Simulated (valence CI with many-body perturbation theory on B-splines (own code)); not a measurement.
# E1 transitions of Th⁸⁵⁺

Level of theory: relativistic CI+MBPT: three valence electrons over a frozen Dirac-Fock core [He], radial functions for each j: 11 s, 11 p, 10 d, 8 f, 5 g, 2 h, with the one-electron correlation potential Σ1 (screened to all orders), the two-electron term Σ2, the three-electron term Σ3, Breit, model QED; selected single and double excitations, second order for the rest, scaled by the run's own slope (own B-spline code, finite nucleus).

The last digits are not significant, and no measured levels were compared; by estimate large intervals hold to a few tenths of a per cent, small ones and those within an open d or f shell to about a per cent.

Lines 51 to 100 of 567 in falling wavelength, among levels below 214470 × 10³ cm⁻¹, chosen from the strongest by gf and those to the six lowest levels. Wavelengths and rates use the calculated energies. Electric multipoles are in the length gauge, E1 and E2 with the static RPA response of the core. Weak lines are less certain than strong ones. Lines between different terms over intervals too small for the method are left out, as are lines whose strength nearly cancels. The highest levels of a list are the least certain.

Levels are named by their leading jj configuration (3d3/2^4 stands for four electrons in 3d with j = 3/2), which in mixed levels can hold well under half, so a name can repeat and another be missing. Letters in brackets count levels of one name in rising energy.

```tsv
λ vac (Å)	Upper	Lower	A (s⁻¹)	log gf	Branch %
36.96	(2p1/2 2p3/2 3d5/2) J=7/2 [a]	(2p1/2 2p3/2 3p3/2) J=5/2 [a]	2.01e+11	-0.48	0.1
36.92	(2s 2p3/2 3d5/2) J=9/2	(2s 2p3/2 3p3/2) J=7/2	2.06e+11	-0.38	17.1
36.74	(2s 2p1/2 3d5/2) J=5/2 [a]	(2s 2p1/2 3p3/2) J=3/2 [a]	2.06e+11	-0.60	0.0
36.72	(2p1/2 2p3/2 3d5/2) J=9/2	(2p1/2 2p3/2 3p3/2) J=7/2	1.85e+11	-0.43	0.2
36.63	(2s 2p1/2 3d5/2) J=7/2	(2s 2p1/2 3p3/2) J=5/2	1.75e+11	-0.55	0.0
36.52	(2s 2p3/2 3d5/2) J=5/2 [b]	(2s 2p3/2 3p3/2) J=3/2 [b]	1.95e+11	-0.63	0.0
36.16	(2s 2p1/2 3d5/2) J=5/2 [b]	(2s 2p1/2 3p3/2) J=3/2 [b]	1.86e+11	-0.66	0.0
36.06	(2s 2p3/2 3d5/2) J=7/2 [b]	(2s 2p3/2 3p3/2) J=5/2 [b]	2.37e+11	-0.43	0.0
35.93	(2s^2 3d5/2) J=5/2	(2s^2 3p3/2) J=3/2	2.41e+11	-0.55	0.0
31.93	(2s 2p1/2^2) J=1/2	(2s^2 2p1/2) J=1/2	4.47e+10	-1.86	100.0
31.21	(2p1/2^2 2p3/2) J=3/2	(2s 2p1/2 2p3/2) J=1/2	2.13e+10	-1.90	0.0
26.40	(2s 2p1/2 4d3/2) J=3/2 [b]	(2s 2p1/2 4p1/2) J=1/2 [b]	1.10e+12	-0.34	0.1
26.19	(2s 2p1/2 4d3/2) J=1/2	(2s 2p1/2 4p1/2) J=1/2 [b]	1.79e+12	-0.43	0.1
25.91	(2s^2 4d3/2) J=3/2	(2s^2 4p1/2) J=1/2	2.08e+12	-0.08	0.1
25.85	(2s 2p1/2 4d3/2) J=3/2 [a]	(2s 2p1/2 4p1/2) J=1/2 [a]	2.06e+12	-0.08	0.2
25.82	(2s 2p1/2 4d3/2) J=5/2	(2s 2p1/2 4p1/2) J=3/2	2.07e+12	0.09	0.4
25.81	(2p1/2^2 4d3/2) J=3/2	(2p1/2^2 4p1/2) J=1/2	2.01e+12	-0.09	0.4
25.46	(2s 2p1/2 4d3/2) J=3/2 [b]	(2s 2p1/2 4p1/2) J=3/2	9.81e+11	-0.42	0.1
25.32	(2s 2p1/2 4p3/2) J=3/2 [b]	(2s 2p1/2 4s) J=1/2 [b]	1.45e+12	-0.25	0.3
25.16	(2s 2p1/2 4p3/2) J=1/2	(2s 2p1/2 4s) J=1/2 [b]	2.36e+12	-0.35	0.3
24.89	(2s 2p1/2 4p3/2) J=3/2 [a]	(2s 2p1/2 4s) J=1/2 [a]	2.69e+12	0.00	0.8
24.88	(2p1/2^2 2p3/2) J=3/2	(2s 2p1/2 2p3/2) J=5/2	1.21e+11	-1.35	0.2
24.85	(2s^2 4p3/2) J=3/2	(2s^2 4s) J=1/2	2.76e+12	0.01	1.9
24.83	(2p1/2^2 4p3/2) J=3/2	(2p1/2^2 4s) J=1/2	2.56e+12	-0.02	0.4
24.76	(2s 2p1/2 4p3/2) J=5/2	(2s 2p1/2 4s) J=3/2	2.73e+12	0.18	1.9
24.70	(2s 2p1/2 4p3/2) J=3/2 [b]	(2s 2p1/2 4s) J=3/2	1.25e+12	-0.34	0.2
11.14	(2p1/2 2p3/2 3d3/2) J=5/2 [b]	(2p1/2 2p3/2 3p1/2) J=3/2 [b]	3.76e+12	-0.38	0.1
11.10	(2s 2p1/2 3d3/2) J=3/2 [b]	(2s 2p1/2 3p1/2) J=1/2 [b]	3.55e+12	-0.58	0.1
11.08	(2p1/2 2p3/2 3d3/2) J=3/2 [b]	(2p1/2 2p3/2 3p1/2) J=3/2 [b]	3.93e+12	-0.54	0.1
10.82	(2s 2p3/2 3d3/2) J=5/2 [a]	(2s 2p3/2 3p1/2) J=3/2 [a]	3.08e+12	-0.49	0.1
10.81	(2s 2p3/2 3d3/2) J=5/2 [a]	(2s 2p3/2 3p1/2) J=5/2	3.54e+12	-0.43	0.1
10.79	(2s 2p3/2 3d3/2) J=3/2 [b]	(2s 2p3/2 3p1/2) J=3/2 [b]	2.80e+12	-0.71	0.1
10.78	(2s 2p3/2 3d3/2) J=3/2 [b]	(2s 2p3/2 3p1/2) J=1/2	3.60e+12	-0.60	0.1
10.76	(2p3/2^2 3d3/2) J=7/2	(2p3/2^2 3p1/2) J=5/2	6.80e+12	-0.02	0.2
10.75	(2s 2p3/2 3d3/2) J=5/2 [b]	(2s 2p3/2 3p1/2) J=3/2 [b]	6.74e+12	-0.15	0.2
10.75	(2p3/2^2 3d3/2) J=3/2 [a]	(2p3/2^2 3p1/2) J=3/2	5.35e+12	-0.43	0.1
10.74	(2s 2p3/2 3d3/2) J=3/2 [a]	(2s 2p3/2 3p1/2) J=3/2 [a]	5.40e+12	-0.43	0.1
10.74	(2p3/2^2 3d3/2) J=5/2	(2p3/2^2 3p1/2) J=5/2	3.63e+12	-0.42	0.1
10.74	(2p3/2^2 3d3/2) J=5/2	(2p3/2^2 3p1/2) J=3/2	3.19e+12	-0.48	0.1
10.73	(2s^2 3d3/2) J=3/2	(2s^2 3p1/2) J=1/2	6.55e+12	-0.34	0.2
10.73	(2p3/2^2 3d3/2) J=3/2 [b]	(2p3/2^2 3p1/2) J=1/2	6.69e+12	-0.34	0.2
10.72	(2s 2p3/2 3d3/2) J=7/2	(2s 2p3/2 3p1/2) J=5/2	6.66e+12	-0.04	0.2
10.72	(2p1/2^2 3d3/2) J=3/2	(2p1/2^2 3p1/2) J=1/2	6.77e+12	-0.33	1.0
10.70	(2p1/2 2p3/2 3d3/2) J=5/2 [a]	(2p1/2 2p3/2 3p1/2) J=3/2 [a]	5.32e+12	-0.26	1.0
10.68	(2p3/2^2 3p3/2) J=5/2	(2p3/2^2 3s) J=3/2	4.75e+12	-0.31	0.4
10.68	(2p3/2^2 3d3/2) J=1/2	(2p3/2^2 3p1/2) J=3/2	6.94e+12	-0.62	0.1
10.68	(2s 2p1/2 3d3/2) J=3/2 [a]	(2s 2p1/2 3p1/2) J=1/2 [a]	6.49e+12	-0.35	0.6
10.67	(2p3/2^2 3p3/2) J=1/2	(2p3/2^2 3s) J=3/2	1.00e+13	-0.47	0.9
10.66	(2s 2p3/2 3d3/2) J=1/2 [a]	(2s 2p3/2 3p1/2) J=3/2 [a]	7.07e+12	-0.62	0.2
10.65	(2p1/2 2p3/2 3d3/2) J=7/2	(2p1/2 2p3/2 3p1/2) J=5/2	6.87e+12	-0.03	2.8
```

Cost: the calculation behind this took 94 s of wall time on one thread of Arm Neoverse V1. The host was shared with other jobs, which can slow a run.
